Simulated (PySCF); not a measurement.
CdCl2, charge +1, doublet, at a GFN2-xTB geometry (which is strongly bent here, whereas the neutral CdCl2 molecule is linear, so the values belong to this distorted shape) (a state made from the parent by changing its charge; the spin is typed, not shown lowest) (core potentials on Cd), atoms displaced at random by about 0.08 Å a coordinate.

Input for PySCF:
```python
from pyscf import gto, scf, dft

mol = gto.Mole()
mol.atom = '''
    Cd    0.56541158   -0.31535742    0.34824540
    Cl    0.77512088    0.66945991   -1.71115266
    Cl   -1.71170356    0.15403821    0.71886542
'''
mol.basis = 'def2-svp'
mol.ecp = {'Cd': 'def2-svp'}
mol.charge = 1
mol.spin = 1
mol.verbose = 4
mol.build()

mf = dft.UKS(mol)
mf.xc = 'b3lyp'
mf.kernel()
g = mf.nuc_grad_method()
grad = g.kernel()
```

Problem. What does this run give for the Mulliken (on the basis functions themselves) charges in atom order, nuclear repulsion energy, total energy, <S^2>, HOMO energy, number of basis functions?

Solution. 
```
Quantity                                                                                  Result
------------------------------------------------------------------  ----------------------------
Mulliken (on the basis functions themselves) charges in atom order  Cd1 0.91, Cl2 0.04, Cl3 0.05
nuclear repulsion energy                                                             198.4160 Eh
total energy                                                                       -1087.5962 Eh
<S^2>                                                                                      0.755
HOMO energy                                                                            -14.23 eV
number of basis functions                                                                     67
```

These values belong to the state on which the SCF converged, which isn't shown to be the lowest.
